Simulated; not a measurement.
Values are calculated unless marked as measured or tabulated.
Initial-state core-level shifts of the curium ion Cm+ when its valence configuration changes from [Rn] 5f7 7s2. Level of theory: scalar-relativistic Kohn-Sham, PBE, spin-polarised, spherical densities, finite nucleus; open shells are filled with parallel spins first (spin-orbit coupling, left out, can overturn this in heavy ions); Fermi nuclear charge, rms radius 5.8153 fm (a radial shooting solver on a logarithmic mesh with Libxc functionals). Shifts are changes of the shell-averaged eigenvalues in eV (positive: less bound); the change of the density at the nucleus, which sets a Mossbauer isomer shift, is in e/bohr^3, on a base of 9.651e+06.

| valence | 3d | 4p | 4d | 5s | density at nucleus |
|---|---|---|---|---|---|
| 5f8 7s1 | +6.444 | +6.415 | +6.416 | +6.363 | -401.2 |
| 5f7 7s1 7p1 | -1.406 | -1.406 | -1.406 | -1.402 | -246.3 |
| 5f6 6d1 7s2 | -6.002 | -5.926 | -5.923 | -5.798 | +185.1 |
| 5f5 6d1 7s2 7p1 | -15.641 | -15.435 | -15.428 | -15.098 | +460.3 |
| 5f7 6d2 | +2.779 | +2.767 | +2.771 | +2.786 | -540.4 |
| 5f5 6d2 7s2 | -12.306 | -12.121 | -12.113 | -11.800 | +379.1 |
| 5f6 7s2 7p1 | -9.197 | -9.106 | -9.104 | -8.971 | +257.8 |
| 5f7 6d1 7s1 | +1.497 | +1.492 | +1.494 | +1.504 | -268.9 |
| 5f9 | +11.431 | +11.400 | +11.404 | +11.349 | -715.5 |

Run times: 10 timed runs behind this needed 0.33 to 0.35 s of wall time each (median 0.34 s), on one thread (processor not recorded).
